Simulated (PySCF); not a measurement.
PySCF was given this input:
```python
from pyscf import gto, scf, mp

mol = gto.M(
    atom='''
C    -1.02055701   -1.28725533   -0.13065687
C     0.02176933   -0.25340076   -0.51544017
C     1.44079751   -0.74391247   -0.29382119
Cl   -0.23996821    1.22887505    0.47224574
H    -0.90486744   -1.57237315    0.91239789
H    -0.90068124   -2.17296343   -0.75147442
H    -2.02400186   -0.89432939   -0.27405756
H    -0.11707049    0.06418317   -1.55229100
H     1.58762230   -1.02215721    0.74716960
H     1.62617283   -1.61516157   -0.91898074
H     2.16022644    0.02933705   -0.55143197
''',
    basis='cc-pvdz',
    verbose=4,
    max_memory=1800,
)

mf = scf.RHF(mol)
mf.kernel()

pt = mp.MP2(mf, frozen=8)
pt.kernel()
print('E(MP2) = %.10f' % pt.e_tot)
```

**Question.** What does this run give for the SCF-reference HOMO-LUMO gap, SCF-reference Mulliken (on the basis functions themselves) charges in atom order, SCF-reference dipole moment, total energy?

**Answer.** 
The SCF-reference HOMO-LUMO gap is 16.23 eV and the SCF-reference Mulliken (on the basis functions themselves) charges in atom order is C1 0.02, C2 -0.20, C3 0.02, Cl4 -0.18, H5 0.04, H6 0.03, H7 0.05, H8 0.07, H9 0.04, H10 0.03, H11 0.05. The SCF-reference dipole moment comes out as 2.38 D and the total energy is -577.7724 Eh.
